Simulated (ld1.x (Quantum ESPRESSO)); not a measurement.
Pseudopotential generation for Cm (Z = 96): PAW, PBEsol, scalar-relativistic.

| Property | Result |
| --- | --- |
| Element | curium (Cm) |
| Generator | ld1.x (Quantum ESPRESSO) 7.5 |
| Type | PAW |
| Functional | PBEsol |
| Relativity | scalar-relativistic |
| Frozen core | [Xe] 4f14 5d10 5f7 |
| Valence charge | 11 |
| Reference configuration | 6s2 6p6 6d1 7s2 7p0 |
| Partial waves | 6s (bound): rcut 1.70, rcutus 1.85 bohr; 7s (bound): rcut 1.70, rcutus 1.85 bohr; 6p (bound): rcut 2.65, rcutus 3.16 bohr; 7p (bound, empty): rcut 2.65, rcutus 3.16 bohr; 6d (bound): rcut 2.40, rcutus 3.25 bohr; 6d channel at 0.4 Ry: rcut 2.40, rcutus 3.25 bohr |
| Local potential | all-electron potential smoothed inside 2.85 bohr (lloc = -2) |
| Core correction | Bessel-smoothed model core inside 1.60 bohr |
| Augmentation charge | BESSEL, radius 1.50 bohr |

- Cutoffs needed: 15 Ry and 21 Ry (the cutoffs (Ry, on a coarse ladder) from which the occupation-weighted sum of valence levels, in a spherical-Bessel basis at the reference potential, stays within 10 and 1 mRy of its value at 400 Ry)
- Ghost test: no extra level below or beside the all-electron valence levels (s, p, d, f tested) (spherical-Bessel basis up to 400 Ry, 20 bohr box)
- Configuration tests: test run stopped at test 5 of 7 (negative rho), 3 before it not solved; not counted: 6s2 6p6 6d1 7s0 7p0 (solver errors, printed error -535 eV); 6s2 6p6 6d0 7s0 7p0 (solver errors, printed error -433 eV); 6s1 6p6 6d1 7s2 7p0 (solver errors, printed error -579 eV)
- Lowest eigenvalue of the overlap operator: 0.08 (p channel)

The calculation behind this needed 2.4 s on one thread (processor not recorded).
